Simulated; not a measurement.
Reactions of C2H6AlN, SMILES `C=[CH][AlH][NH2]`.

Program: an electronic-structure code. Geometries: PBE0-D4/def2-TZVP. ΔE: electronic, gas phase. CCSD(T)/CBS adds triple-zeta CCSD(T) − MP2 to the extrapolated MP2 energy (def2 sets, frozen cores). This one scheme is used for every species. DFT in def2-TZVPP. Each species was taken in one conformer, which may not be the lowest.

```
                                                                     reaction  CCSD(T)/CBS(def2) (kJ/mol)
                          `C=[CH][AlH][NH2]` + `BS` → `BSC=C` + `[NH2][AlH2]`                          36
                    `C=[CH][AlH][NH2]` + `O=CO` → `C=CC(=O)O` + `[NH2][AlH2]`                           7
                      `C=[CH][AlH][NH2]` + `BO` → `B[O][AlH][NH2]` + ethylene                        -133
`C=[CH][AlH][NH2]` + `O[SiH2][SiH3]` → `[NH2][AlH][O][SiH2][SiH3]` + ethylene                        -161
                   `C=[CH][AlH][NH2]` + CH₃NH₂ → `C[NH][AlH][NH2]` + ethylene                           ?
      `C=[CH][AlH][NH2]` + `C[SiH2]Cl` → `[NH2][AlH][CH2][SiH2]Cl` + ethylene                           ?
```

Question: Fill in the missing values. (An estimate is asked.)

Answer: Computed: `C=[CH][AlH][NH2]` + CH₃NH₂ → `C[NH][AlH][NH2]` + ethylene: -82.1 kJ/mol; `C=[CH][AlH][NH2]` + `C[SiH2]Cl` → `[NH2][AlH][CH2][SiH2]Cl` + ethylene: -14.4 kJ/mol.

Largest T1 diagnostic: 0.016, for `O=CO`.

Wall times of runs on species here (5 to 13 atoms): PBE0-D4/def2-TZVPP single point (15 runs), 0.5 to 4.5 s each; PBE0-D4/def2-TZVP vibrational analysis (13 runs), 8 s to 3.1 min each. They ran on 2 to 4 threads of various AMD EPYC, Arm Neoverse and Intel Xeon processors (where recorded). Some hosts were shared, so the times are rough. The program was a development build.
